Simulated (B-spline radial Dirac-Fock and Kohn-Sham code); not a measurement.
# Form factor and incoherent scattering function of Cu¹³⁺

System: Cu¹³⁺ in the configuration [Ne] 3s2 3p4.

The computed values come from an atomic code on a B-spline grid: Dirac-Fock orbitals of the configuration average with a finite nucleus. f₀ is the Fourier transform of the spherical electron density, S the Waller-Hartree incoherent function, and s = sin θ/λ.

```
s (Å⁻¹)      f₀       S
      0  16.000   0.000
   0.05  15.944   0.068
   0.06  15.919   0.097
   0.08  15.856   0.172
    0.1  15.776   0.266
   0.12  15.680   0.380
   0.14  15.567   0.511
   0.18  15.296   0.824
   0.22  14.969   1.193
   0.27  14.494   1.715
   0.33  13.847   2.399
   0.41  12.902   3.346
    0.5  11.803   4.379
   0.61  10.515   5.512
   0.75   9.098   6.704
   0.93   7.729   7.893
   1.14   6.650   8.972
    1.4   5.713  10.069
   1.72   4.734  11.204
   2.12   3.622  12.329
    2.6   2.590  13.275
    3.2   1.821  14.010
   3.93   1.384  14.552
```

f₀ starts at the number of electrons, 16, and has fallen to half at s ≈ 0.89 Å⁻¹. The sum of ⟨r²⟩ over the electrons is 3.075 bohr².
